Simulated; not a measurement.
Born–Oppenheimer molecular dynamics of BFH$_{8}$N$_{2}$ (12 atoms, charge 0, multiplicity 1). It starts from a rough guess of a transition structure, not a stationary point.

These are results of UHF/STO-3G, not measurements.

- ensemble: NVE (velocity Verlet)
- time step: 0.5 fs
- steps asked: 150
- starting velocities drawn for: 100 K
- seed: 927885

Frames 0.5 fs apart, positions in Å, forces in eV/Å.

Velocities at 65.0 fs (Å/ps):

```
B -3.04 -8.94 -1.75
N -2.36 -0.34 -2.54
H -18.63 14.13 9.66
H -15.26 33.63 -13.08
H -19.03 28.38 -9.53
F 8.79 0.00 3.47
H 38.03 -4.21 14.71
N -6.48 -0.93 -1.28
H 17.13 16.46 12.16
H 15.38 30.62 16.02
H -8.76 -2.83 -36.62
H -19.14 -2.73 13.07
```

```xyz
12
Properties=species:S:1:pos:R:3:forces:R:3 time_fs=65.0 energy_less_start_eV=-0.538 T=513
B -1.411 -0.418 -0.607 4.21 1.30 0.76
N 0.112 -1.160 -0.351 -3.47 0.95 -0.28
H -1.665 -0.170 -1.765 0.12 -0.77 1.31
H -2.286 -0.752 0.140 0.77 -0.08 -0.82
H -0.052 1.120 0.344 -0.16 -0.33 -0.20
F -0.984 1.018 -0.057 -2.85 -1.63 -1.36
H 1.452 0.273 0.587 0.12 -1.46 -0.29
N 1.109 1.199 0.791 0.38 0.08 -0.92
H 0.486 -1.602 -1.221 -0.61 0.14 0.46
H -0.056 -1.962 0.296 0.24 0.24 -0.60
H 1.075 1.340 1.783 0.74 0.88 1.20
H 1.631 1.858 0.215 0.50 0.69 0.75
12
Properties=species:S:1:pos:R:3:forces:R:3 time_fs=65.5 energy_less_start_eV=-0.476 T=465
B -1.411 -0.422 -0.607 4.34 1.46 0.72
N 0.111 -1.160 -0.353 -3.63 1.45 -0.24
H -1.675 -0.164 -1.759 0.18 -0.80 1.20
H -2.293 -0.735 0.132 0.71 -0.23 -0.67
H -0.061 1.134 0.339 0.28 -0.51 -0.05
F -0.980 1.018 -0.056 -3.40 -1.57 -1.58
H 1.471 0.270 0.594 -0.18 -0.86 -0.23
N 1.106 1.199 0.790 0.61 -0.80 -1.74
H 0.494 -1.593 -1.214 -0.53 -0.06 0.23
H -0.048 -1.946 0.303 0.21 -0.11 -0.42
H 1.071 1.340 1.766 0.68 1.06 2.29
H 1.622 1.857 0.223 0.74 0.98 0.49
12
Properties=species:S:1:pos:R:3:forces:R:3 time_fs=66.0 energy_less_start_eV=-0.409 T=415
B -1.412 -0.426 -0.608 4.47 1.59 0.73
N 0.109 -1.160 -0.354 -3.79 1.93 -0.21
H -1.683 -0.160 -1.750 0.22 -0.80 1.00
H -2.298 -0.719 0.123 0.61 -0.37 -0.48
H -0.070 1.146 0.334 0.73 -0.65 0.12
F -0.976 1.018 -0.054 -3.94 -1.52 -1.80
H 1.490 0.264 0.601 -0.50 -0.21 -0.15
N 1.103 1.198 0.789 0.89 -1.62 -2.25
H 0.500 -1.585 -1.207 -0.42 -0.26 -0.04
H -0.040 -1.931 0.310 0.17 -0.46 -0.21
H 1.070 1.342 1.755 0.62 1.17 3.02
H 1.615 1.859 0.231 0.94 1.20 0.25
12
Properties=species:S:1:pos:R:3:forces:R:3 time_fs=66.5 energy_less_start_eV=-0.360 T=378
B -1.411 -0.430 -0.609 4.60 1.69 0.80
N 0.106 -1.160 -0.355 -3.92 2.34 -0.17
H -1.692 -0.157 -1.738 0.26 -0.77 0.74
H -2.301 -0.704 0.113 0.50 -0.52 -0.27
H -0.078 1.157 0.329 1.12 -0.76 0.27
F -0.973 1.018 -0.053 -4.42 -1.48 -1.99
H 1.507 0.257 0.607 -0.79 0.40 -0.09
N 1.100 1.197 0.788 1.20 -2.19 -2.25
H 0.506 -1.578 -1.200 -0.31 -0.44 -0.30
H -0.031 -1.917 0.316 0.13 -0.76 0.00
H 1.069 1.347 1.751 0.57 1.17 3.19
H 1.610 1.864 0.240 1.07 1.30 0.08
12
Properties=species:S:1:pos:R:3:forces:R:3 time_fs=67.0 energy_less_start_eV=-0.344 T=366
B -1.409 -0.433 -0.609 4.70 1.77 0.91
N 0.103 -1.159 -0.357 -4.01 2.63 -0.13
H -1.699 -0.157 -1.724 0.28 -0.73 0.41
H -2.304 -0.690 0.102 0.37 -0.65 -0.06
H -0.082 1.167 0.325 1.39 -0.83 0.37
F -0.970 1.017 -0.052 -4.79 -1.45 -2.14
H 1.523 0.252 0.613 -1.01 0.88 -0.05
N 1.097 1.196 0.786 1.55 -2.38 -1.72
H 0.511 -1.571 -1.194 -0.21 -0.57 -0.52
H -0.021 -1.905 0.321 0.10 -0.98 0.17
H 1.070 1.355 1.754 0.53 1.04 2.76
H 1.608 1.872 0.250 1.10 1.25 0.00
12
Properties=species:S:1:pos:R:3:forces:R:3 time_fs=67.5 energy_less_start_eV=-0.361 T=378
B -1.406 -0.436 -0.609 4.75 1.84 1.07
N 0.099 -1.157 -0.358 -4.03 2.74 -0.09
H -1.706 -0.158 -1.710 0.29 -0.66 0.03
H -2.305 -0.677 0.091 0.26 -0.78 0.15
H -0.084 1.174 0.321 1.48 -0.89 0.41
F -0.968 1.016 -0.051 -4.98 -1.41 -2.21
H 1.536 0.248 0.619 -1.14 1.19 -0.03
N 1.095 1.194 0.784 1.92 -2.14 -0.79
H 0.515 -1.566 -1.188 -0.14 -0.65 -0.66
H -0.012 -1.895 0.328 0.07 -1.07 0.26
H 1.072 1.365 1.764 0.50 0.80 1.85
H 1.608 1.883 0.259 1.02 1.04 0.01
12
Properties=species:S:1:pos:R:3:forces:R:3 time_fs=68.0 energy_less_start_eV=-0.395 T=403
B -1.402 -0.439 -0.609 4.74 1.89 1.26
N 0.094 -1.155 -0.360 -3.96 2.66 -0.04
H -1.712 -0.161 -1.696 0.30 -0.59 -0.36
H -2.306 -0.667 0.080 0.16 -0.89 0.34
H -0.081 1.179 0.319 1.37 -0.96 0.38
F -0.966 1.015 -0.051 -4.97 -1.36 -2.21
H 1.547 0.248 0.624 -1.17 1.30 -0.04
N 1.092 1.192 0.782 2.32 -1.52 0.32
H 0.519 -1.562 -1.185 -0.13 -0.66 -0.70
H -0.002 -1.887 0.334 0.06 -1.04 0.25
H 1.076 1.377 1.779 0.45 0.48 0.71
H 1.611 1.896 0.268 0.84 0.68 0.10
12
Properties=species:S:1:pos:R:3:forces:R:3 time_fs=68.5 energy_less_start_eV=-0.429 T=429
B -1.397 -0.441 -0.608 4.64 1.93 1.46
N 0.088 -1.153 -0.361 -3.78 2.38 0.02
H -1.718 -0.165 -1.682 0.30 -0.51 -0.74
H -2.306 -0.658 0.070 0.10 -0.98 0.51
H -0.076 1.182 0.318 1.08 -1.03 0.27
F -0.965 1.014 -0.051 -4.79 -1.29 -2.14
H 1.554 0.251 0.630 -1.10 1.23 -0.08
N 1.091 1.190 0.779 2.71 -0.60 1.40
H 0.523 -1.560 -1.183 -0.17 -0.60 -0.64
H 0.007 -1.882 0.342 0.04 -0.88 0.14
H 1.080 1.391 1.795 0.37 0.13 -0.42
H 1.615 1.911 0.278 0.59 0.22 0.23
12
Properties=species:S:1:pos:R:3:forces:R:3 time_fs=69.0 energy_less_start_eV=-0.453 T=447
B -1.391 -0.442 -0.608 4.43 1.97 1.65
N 0.082 -1.151 -0.362 -3.48 1.95 0.07
H -1.723 -0.171 -1.670 0.32 -0.44 -1.07
H -2.307 -0.652 0.062 0.08 -1.04 0.63
H -0.068 1.182 0.317 0.66 -1.09 0.12
F -0.965 1.012 -0.051 -4.46 -1.22 -2.03
H 1.559 0.256 0.635 -0.93 0.99 -0.14
N 1.089 1.188 0.778 3.07 0.50 2.33
H 0.526 -1.560 -1.183 -0.27 -0.49 -0.48
H 0.017 -1.879 0.349 0.01 -0.63 -0.06
H 1.086 1.405 1.810 0.28 -0.22 -1.37
H 1.621 1.926 0.288 0.30 -0.27 0.34
12
Properties=species:S:1:pos:R:3:forces:R:3 time_fs=69.5 energy_less_start_eV=-0.467 T=459
B -1.383 -0.444 -0.606 4.10 2.00 1.79
N 0.075 -1.147 -0.364 -3.07 1.41 0.11
H -1.727 -0.177 -1.661 0.34 -0.38 -1.31
H -2.307 -0.648 0.054 0.11 -1.08 0.70
H -0.058 1.180 0.316 0.17 -1.13 -0.05
F -0.966 1.011 -0.051 -4.06 -1.14 -1.88
H 1.562 0.264 0.640 -0.68 0.59 -0.20
N 1.089 1.185 0.776 3.34 1.67 3.04
H 0.529 -1.560 -1.183 -0.41 -0.33 -0.26
H 0.027 -1.878 0.357 -0.03 -0.33 -0.30
H 1.092 1.418 1.822 0.16 -0.53 -2.06
H 1.628 1.941 0.299 0.02 -0.74 0.42
12
Properties=species:S:1:pos:R:3:forces:R:3 time_fs=70.0 energy_less_start_eV=-0.482 T=471
B -1.375 -0.444 -0.605 3.64 2.03 1.85
N 0.068 -1.144 -0.365 -2.58 0.82 0.14
H -1.730 -0.185 -1.655 0.39 -0.34 -1.43
H -2.306 -0.647 0.049 0.19 -1.09 0.74
H -0.048 1.175 0.316 -0.30 -1.14 -0.21
F -0.966 1.009 -0.052 -3.63 -1.08 -1.74
H 1.563 0.273 0.645 -0.37 0.10 -0.27
N 1.088 1.183 0.775 3.51 2.78 3.52
H 0.530 -1.561 -1.185 -0.57 -0.15 -0.02
H 0.037 -1.877 0.364 -0.09 -0.01 -0.54
H 1.098 1.429 1.829 0.04 -0.79 -2.46
H 1.635 1.954 0.311 -0.22 -1.14 0.44
12
Properties=species:S:1:pos:R:3:forces:R:3 time_fs=70.5 energy_less_start_eV=-0.508 T=492
B -1.366 -0.445 -0.603 3.06 2.05 1.80
N 0.060 -1.141 -0.367 -2.02 0.23 0.16
H -1.732 -0.193 -1.652 0.47 -0.32 -1.43
H -2.306 -0.649 0.045 0.31 -1.08 0.73
H -0.038 1.167 0.315 -0.72 -1.10 -0.34
F -0.968 1.007 -0.053 -3.22 -1.03 -1.60
H 1.564 0.283 0.649 -0.04 -0.42 -0.34
N 1.089 1.182 0.775 3.55 3.73 3.77
H 0.531 -1.563 -1.186 -0.72 0.04 0.20
H 0.046 -1.877 0.370 -0.17 0.29 -0.75
H 1.105 1.440 1.830 -0.08 -0.98 -2.57
H 1.641 1.964 0.324 -0.40 -1.42 0.38
```

Of the whole run (75 fs, mean temperature of the second half 676 K): The conserved energy stayed within 0.73 meV per atom of its start (net change -0.17 meV per atom), so the integration is sound. The system heated up, since it started high on the potential surface and ran downhill. A run of 0.075 ps of so small a system gives no equilibrium averages. The orbitals stay closed-shell, which can raise the energy where a bond breaks towards radicals; this wasn't checked here. Limits of this set-up: minimal basis.

Time of the run: 43 s on 1 thread of AMD EPYC 9R45 96-Core Processor (Zen 5) (shared host), peak memory 0.11 GiB.
